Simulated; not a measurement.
This geometry of C$_{2}$H$_{3}$ClIN (8 atoms, charge 0, multiplicity 1) is a first-order saddle point.

The calculation used RKS PBE-D4/def2-SVP.

```xyz
8
Properties=species:S:1:pos:R:3
N 0.521 1.066 0.379
C 0.100 -0.232 0.317
I 0.569 -1.412 2.018
C -0.571 -0.826 -0.702
Cl -0.976 0.119 -2.121
H 1.019 1.429 1.184
H 0.322 1.671 -0.418
H -0.891 -1.873 -0.714
```

Question: Which two structures does it join? (They come from a converged band through this point; their orientation in space is the band's.)

Answer: No bond is made or broken. The height of N1 over the plane of its neighbours goes from -0.27 to 0.27 Å. The two ends are copies of one structure, up to a mirror image or an exchange of like atoms.

Initial state:

```xyz
8
Properties=species:S:1:pos:R:3
N 0.714 1.015 0.325
C 0.147 -0.238 0.315
I 0.621 -1.449 1.999
C -0.582 -0.800 -0.681
Cl -1.033 0.160 -2.073
H 0.723 1.503 1.223
H 0.408 1.599 -0.462
H -0.906 -1.846 -0.702
```

Final state:

```xyz
8
Properties=species:S:1:pos:R:3
N 0.355 1.121 0.500
C 0.078 -0.218 0.348
I 0.545 -1.426 2.036
C -0.539 -0.813 -0.702
Cl -0.913 0.125 -2.132
H 1.230 1.353 0.976
H 0.191 1.663 -0.356
H -0.855 -1.862 -0.727
```

Question: How far does it lie above each of them?

Answer: 0.038 eV above the first and 0.038 eV above the second. This is the barrier of this one path; another mechanism may lie lower.

The run took 2.1 min on 2 threads of Arm Neoverse V2, on a shared host, peak memory 0.14 GiB.
